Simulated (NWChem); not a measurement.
System: Al2F6; SMILES of its parts [Al]([F])([F])[F].[Al]([F])([F])[F]

The following NWChem deck was run.

```
start job
memory heap 200 mb stack 900 mb global 1100 mb
geometry units angstroms noautosym nocenter noautoz
  Al     0.000000     1.378695     0.000000
  Al     0.000000    -1.378695     0.000000
  F      0.000000     0.000000     1.180686
  F      1.442870     2.159553     0.000000
  F     -1.442870     2.159553     0.000000
  F      0.000000     0.000000    -1.180686
  F      1.442870    -2.159553     0.000000
  F     -1.442870    -2.159553     0.000000
end
basis spherical
  * library pcsseg-1
end
dft
  xc xpbe96 cpbe96
  iterations 150
end
property
  shielding 3 1 3 4
end
task dft property
```

Output (shortened):

```
             Northwest Computational Chemistry Package (NWChem) 7.3.0
             --------------------------------------------------------

                             Geometry "geometry" -> ""
                             -------------------------

 Output coordinates in angstroms (scale by  1.889725989 to convert to a.u.)

  No.       Tag          Charge          X              Y              Z
 ---- ---------------- ---------- -------------- -------------- --------------
    1 Al                  13.0000     0.00000000     1.37869500     0.00000000
    2 Al                  13.0000     0.00000000    -1.37869500     0.00000000
    3 F                    9.0000     0.00000000     0.00000000     1.18068600
    4 F                    9.0000     1.44287000     2.15955300     0.00000000
    5 F                    9.0000    -1.44287000     2.15955300     0.00000000
    6 F                    9.0000     0.00000000     0.00000000    -1.18068600
    7 F                    9.0000     1.44287000    -2.15955300     0.00000000
    8 F                    9.0000    -1.44287000    -2.15955300     0.00000000

 Effective nuclear repulsion energy (a.u.)     589.0371512669

  pbe96 is a nonlocal functional; adding pw91lda local functional.
                              NWChem Property Module
                              ----------------------

  itol2e modified to match energy
  convergence criterion.

                                 NWChem DFT Module
                                 -----------------

 Summary of "ao basis" -> "ao basis" (spherical)
 ------------------------------------------------------------------------------
       Tag                 Description            Shells   Functions and Types
 ---------------- ------------------------------  ------  ---------------------
 Al                         pcsseg-1                10       24   4s5p1d
 F                          pcsseg-1                 7       17   3s3p1d

  itol2e modified to match energy
  convergence criterion.

            General Information
            -------------------
          SCF calculation type: DFT
          Wavefunction type:  closed shell.
          No. of atoms     :     8
          No. of electrons :    80
           Alpha electrons :    40
            Beta electrons :    40
          Charge           :     0
          Spin multiplicity:     1
          Use of symmetry is: off; symmetry adaption is: off
          Maximum number of iterations: 150
          AO basis - number of functions:   150
                     number of shells:    62
          Convergence on energy requested:  1.00D-07
          Convergence on density requested:  1.00D-05
          Convergence on gradient requested:  5.00D-04

              XC Information
              --------------
          PerdewBurkeErnzerhof Exchange Functional  1.000
            Perdew 1991 LDA Correlation Functional  1.000 local
           PerdewBurkeErnz. Correlation Functional  1.000 non-local

             Grid Information
             ----------------
          Grid used for XC integration:  fine
          Radial quadrature: Mura-Knowles
          Angular quadrature: Lebedev.
          Tag              B.-S. Rad. Rad. Pts. Rad. Cut. Ang. Pts.
          ---              ---------- --------- --------- ---------
          Al                  1.25      123          12.0       770
          F                   0.50       70          11.0       590
          Grid pruning is: on
          Number of quadrature shells:   666
          Spatial weights used:  Erf1

      Superposition of Atomic Density Guess
      -------------------------------------

 Sum of atomic energies:       -1079.90290630

      Non-variational initial energy
      ------------------------------

 Total energy =   -1080.752814
 1-e energy   =   -2681.385073
 2-e energy   =    1011.595108
 HOMO         =      -0.675088
 LUMO         =      -0.092819

   convergence    iter        energy       DeltaE   RMS-Dens  Diis-err
 ---------------- ----- ----------------- --------- --------- ---------
 d= 0,ls=0.0,diis     1  -1083.3041329737 -1.67D+03  1.53D-02  2.80D+00
 d= 0,ls=0.0,diis     2  -1082.8399404037  4.64D-01  9.66D-03  9.08D+00
 d= 0,ls=0.0,diis     3  -1083.5405824938 -7.01D-01  1.39D-03  1.23D-01
 d= 0,ls=0.0,diis     4  -1083.5412779748 -6.95D-04  7.15D-04  1.14D-01
 d= 0,ls=0.0,diis     5  -1083.5490578956 -7.78D-03  1.32D-04  1.10D-03
  Resetting Diis
 d= 0,ls=0.0,diis     6  -1083.5491466276 -8.87D-05  1.10D-05  1.76D-05
 d= 0,ls=0.0,diis     7  -1083.5491478158 -1.19D-06  3.34D-06  4.88D-07
 d= 0,ls=0.0,diis     8  -1083.5491477835  3.23D-08  2.83D-06  7.99D-07

         Total DFT energy =    -1083.549147783493
      One electron energy =    -2684.837155202866
           Coulomb energy =     1111.862977123071
    Exchange-Corr. energy =      -99.612120970642
 Nuclear repulsion energy =      589.037151266943

 Numeric. integr. density =       80.000000992443

                       DFT Final Molecular Orbital Analysis
                       ------------------------------------

 Vector   38  Occ=2.000000D+00  E=-3.675583D-01
              MO Center=  6.0D-06,  2.2D-05, -8.6D-09, r^2= 7.0D+00
   Bfn.  Coefficient  Atom+Function         Bfn.  Coefficient  Atom+Function
  ----- ------------  ---------------      ----- ------------  ---------------
    74      0.240256  4 F  pz                91     -0.240256  5 F  pz
   125      0.240255  7 F  pz               142     -0.240253  8 F  pz
    77      0.231376  4 F  pz                94     -0.231377  5 F  pz
   128      0.231375  7 F  pz               145     -0.231373  8 F  pz
    71      0.132448  4 F  pz                88     -0.132448  5 F  pz

 Vector   39  Occ=2.000000D+00  E=-3.641566D-01
              MO Center=  5.3D-06, -3.0D-05,  5.3D-11, r^2= 7.1D+00
   Bfn.  Coefficient  Atom+Function         Bfn.  Coefficient  Atom+Function
  ----- ------------  ---------------      ----- ------------  ---------------
    73      0.195265  4 F  py                90     -0.195265  5 F  py
   124      0.195269  7 F  py               141     -0.195267  8 F  py
    76      0.189588  4 F  py                93     -0.189588  5 F  py
   127      0.189592  7 F  py               144     -0.189590  8 F  py
    72     -0.148041  4 F  px                89     -0.148041  5 F  px

 Vector   40  Occ=2.000000D+00  E=-3.623101D-01
              MO Center=  4.1D-06,  3.0D-05,  7.9D-08, r^2= 6.9D+00
   Bfn.  Coefficient  Atom+Function         Bfn.  Coefficient  Atom+Function
  ----- ------------  ---------------      ----- ------------  ---------------
    73      0.202830  4 F  py                90     -0.202830  5 F  py
   124     -0.202828  7 F  py               141      0.202827  8 F  py
    76      0.196007  4 F  py                93     -0.196007  5 F  py
   127     -0.196005  7 F  py               144      0.196004  8 F  py
    72     -0.131557  4 F  px                89     -0.131557  5 F  px

 Vector   41  Occ=0.000000D+00  E=-8.661088D-02
              MO Center= -8.1D-08, -8.9D-08, -1.7D-07, r^2= 5.9D+00
   Bfn.  Coefficient  Atom+Function         Bfn.  Coefficient  Atom+Function
  ----- ------------  ---------------      ----- ------------  ---------------
     4      0.614322  1 Al s                 28      0.614323  2 Al s
    51     -0.291775  3 F  s                102     -0.291775  6 F  s
     3      0.227953  1 Al s                 27      0.227953  2 Al s
     2     -0.211148  1 Al s                 26     -0.211148  2 Al s
    68     -0.182084  4 F  s                 85     -0.182084  5 F  s

 Vector   42  Occ=0.000000D+00  E=-2.829885D-02
              MO Center= -5.6D-08,  1.4D-08, -2.3D-07, r^2= 8.3D+00
   Bfn.  Coefficient  Atom+Function         Bfn.  Coefficient  Atom+Function
  ----- ------------  ---------------      ----- ------------  ---------------
     4      0.727833  1 Al s                 28     -0.727833  2 Al s
    18      0.241648  1 Al py                42      0.241648  2 Al py
    68     -0.232363  4 F  s                 85     -0.232363  5 F  s
   119      0.232363  7 F  s                136      0.232363  8 F  s
     3      0.204801  1 Al s                 27     -0.204801  2 Al s

 Vector   43  Occ=0.000000D+00  E=-1.430361D-02
              MO Center=  5.1D-09, -8.0D-08,  1.8D-07, r^2= 6.8D+00
   Bfn.  Coefficient  Atom+Function         Bfn.  Coefficient  Atom+Function
  ----- ------------  ---------------      ----- ------------  ---------------
    19      0.500957  1 Al pz                43      0.500957  2 Al pz
    16      0.300164  1 Al pz                40      0.300164  2 Al pz
    51     -0.294992  3 F  s                102      0.294992  6 F  s
    77     -0.120742  4 F  pz                94     -0.120742  5 F  pz
   128     -0.120742  7 F  pz               145     -0.120742  8 F  pz

     Multipole analysis of the density
     ---------------------------------

     L   x y z        total         alpha         beta         nuclear
     -   - - -        -----         -----         ----         -------
     0   0 0 0     -0.000000    -40.000000    -40.000000     80.000000

     1   1 0 0      0.000001      0.000000      0.000000      0.000000
     1   0 1 0      0.000000      0.000000      0.000000      0.000000
     1   0 0 1      0.000000      0.000000      0.000000      0.000000

     2   2 0 0    -46.214142   -156.928167   -156.928167    267.642193
     2   1 1 0     -0.000002     -0.000001     -0.000001      0.000000
     2   1 0 1      0.000000      0.000000      0.000000      0.000000
     2   0 2 0    -45.018222   -410.528259   -410.528259    776.038296
     2   0 1 1     -0.000000     -0.000000     -0.000000      0.000000
     2   0 0 2    -36.275075    -62.940735    -62.940735     89.606395

          -----------------------------------------
          Chemical Shielding Tensors (GIAO, in ppm)
          -----------------------------------------

                                NWChem CPHF Module
                                ------------------

  scftype          =     RHF
  nclosed          =       40
  nopen            =        0
  variables        =     4400
  # of vectors     =        3
  tolerance        = 0.10D-03
  level shift      = 0.00D+00
  max iterations   =       50
  max subspace     =       30

 SCF residual:    3.9980684501468062E-004

Iterative solution of linear equations
  No. of variables     4400
  No. of equations        3
  Maximum subspace       30
        Iterations       50
       Convergence  1.0D-04

   iter   nsub   residual    time
   ----  ------  --------  ---------
     1      3    6.12D-05      90.1

      Atom:    1  Al
        Diamagnetic
    790.8413      0.0000     -0.0000
      0.0000    797.6665      0.0000
     -0.0000      0.0000    791.1248

        Paramagnetic
   -195.4536      0.0000      0.0000
      0.0000   -305.8297     -0.0000
      0.0000     -0.0000   -347.9143

        Total Shielding Tensor
    595.3877      0.0000      0.0000
      0.0000    491.8367     -0.0000
      0.0000     -0.0000    443.2105

           isotropic =     510.1450
          anisotropy =     127.8641

          Principal Components and Axis System
                 1           2           3
              595.3877    491.8367    443.2105

      1         1.0000     -0.0000     -0.0000
      2         0.0000      1.0000      0.0000
      3         0.0000     -0.0000      1.0000

      Atom:    2  F
        Diamagnetic
    453.8951      0.0000      0.0000
      0.0000    480.0072      0.0000
      0.0000      0.0000    470.9093

        Paramagnetic
   -129.9260     -0.0000     -0.0000
     -0.0000   -132.3938     -0.0000
     -0.0000     -0.0000    -69.0461

        Total Shielding Tensor
    323.9691     -0.0000     -0.0000
     -0.0000    347.6134     -0.0000
     -0.0000     -0.0000    401.8632

           isotropic =     357.8152
          anisotropy =      66.0720

          Principal Components and Axis System
                 1           2           3
              401.8632    347.6134    323.9691

      1        -0.0000     -0.0000      1.0000
      2        -0.0000      1.0000      0.0000
      3         1.0000      0.0000      0.0000

      Atom:    3  F
        Diamagnetic
    480.6007     14.3157      0.0000
     14.3157    466.7487      0.0000
      0.0000      0.0000    458.0779

        Paramagnetic
    -42.3693     39.2734     -0.0000
     39.2734   -120.9076     -0.0000
     -0.0000     -0.0000   -116.3135

        Total Shielding Tensor
    438.2314     53.5891     -0.0000
     53.5891    345.8412     -0.0000
     -0.0000     -0.0000    341.7644

           isotropic =     375.2790
          anisotropy =     131.2632

          Principal Components and Axis System
                 1           2           3
              462.7878    341.7644    321.2847

      1         0.9091      0.0000     -0.4166
      2         0.4166     -0.0000      0.9091
      3        -0.0000      1.0000      0.0000
```

Level: PBE/pcSseg-1, GIAO. Geometry: optimised at B3LYP/6-31G* (spherical d). The output numbers the shielded atoms by their place in the input's list. The printed shielding anisotropy is the first printed principal value minus the mean of the other two.
